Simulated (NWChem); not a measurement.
|  | SMILES | formula | geometry optimised at |
|---|---|---|---|
| A | SCC#C | C3H4S | B3LYP/6-31G* (spherical d) |
| B | [F][In]([F])[Cl] | InClF2 | PBE0/def2-SVP |
| C | [NH2][Cd][SH] | CdNH3S | PBE0/def2-SVP |
| D | C=C1CNC1 | C4H7N | B3LYP/6-31G* (spherical d) |

Question: Rank by dipole moment, lowest first, as NWChem gives it at KT2/def2-SVP; def2 core potentials past Kr. Flexible species stand in one conformer each, which need not be the lowest.

Answer: B (0.84 D), D (1.24 D), A (1.50 D), C (2.29 D)
